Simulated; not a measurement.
`C#[C][GeH]([CH3])[F]` + `N=C=O` → `[CH3][GeH]([F])[N]=C=O` + acetylene at 400 K and 1 bar (ligand exchange at a Ge–C bond).

Computed with an electronic-structure code on PBE0-D4/def2-TZVP structures; ΔE is electronic, products minus reactants. CCSD(T)/CBS is the MP2 limit (def2-TZVPP, def2-QZVPP) plus CCSD(T) − MP2 in def2-TZVPP, frozen cores. This one scheme is used for every species. For Ge outer-core shells are correlated without core-valence functions, which leaves a few kJ/mol of doubt a bond. Scalar relativity is left out up to krypton. One conformer a species, not always the lowest.

| species | CCSD(T)/CBS energy (Eh) | H − E (kJ/mol) | S (J/(mol·K)) |
| --- | --- | --- | --- |
| `C#[C][GeH]([CH3])[F]` | -2293.05688 | 207.3 | 389.2 |
| `N=C=O` | -168.51995 | 72.4 | 252.4 |
| `[CH3][GeH]([F])[N]=C=O` | -2384.36410 | 195.8 | 422.8 |
| `C#C` | -77.22717 | 85.5 | 213.8 |

H − E and S are ideal-gas, rigid-rotor, harmonic terms from PBE0-D4/def2-TZVP, for one conformer and one mirror image of each species. 1 Eh = 2625.50 kJ/mol, R = 8.31446 J/(mol·K).

By hand: ΔE, ΔH, ΔS and ΔG.

ΔE = (-2384.36410) + (-77.22717) − (-2293.05688) − (-168.51995) = -0.01444 Eh = -37.9 kJ/mol. Δ(H − E) = 195.8 + 85.5 − 207.3 − 72.4 = 1.6, so ΔH = -36.3 kJ/mol. ΔS = 422.8 + 213.8 − 389.2 − 252.4 = -5.0 J/(mol·K). ΔG = -36.3 − 400 × (-5.0)/1000 = -34.3 kJ/mol.

By hand: the equilibrium constant, and the temperature at which ΔG would vanish if ΔH and ΔS stayed fixed.

log₁₀ K = −ΔG/(RT ln 10) = 4.5. ΔG = 0 at ΔH/ΔS = 7260 K, far beyond where these terms or the molecules hold.

The number of gas molecules stays the same, so ΔS is small and ΔH decides. A doubt of 5 kJ/mol in ΔE shifts log₁₀ K by 0.7 here. Other conformers and mirror images would add mixing entropy, several J/(mol·K) or more a flexible species. Modes under 60 cm⁻¹, often nearly free rotors, make the harmonic entropy too high. These are equilibria of isolated gas molecules and say nothing of rates. Largest T1 diagnostic: 0.018 (customary marks: 0.02 for closed shells, 0.045 for open ones).

Wall-clock times of runs on species here (4 to 10 atoms): PBE0-D4/def2-TZVPP single point (4 runs), 0.4 to 3.5 s each on 2 to 4 threads; PBE0-D4/def2-TZVP relaxation (4 runs), 2.4 s to 2.7 min each on 2 to 4 threads; CCSD(T)/def2-QZVPP single point (2 runs), 10 to 28 s each on 2 threads; MP2/def2-QZVPP single point (2 runs), 22 to 29 s each on 4 threads; PBE0-D4/def2-TZVP vibrational analysis (4 runs), 6 s to 3.3 min each on 2 to 4 threads; CCSD(T)/def2-TZVPP single point (4 runs), 1.1 s to 6.2 min each on 2 to 4 threads. They ran on Arm Neoverse V1 or Arm Neoverse V2 (where recorded). Some hosts were shared, and the program was a development build.
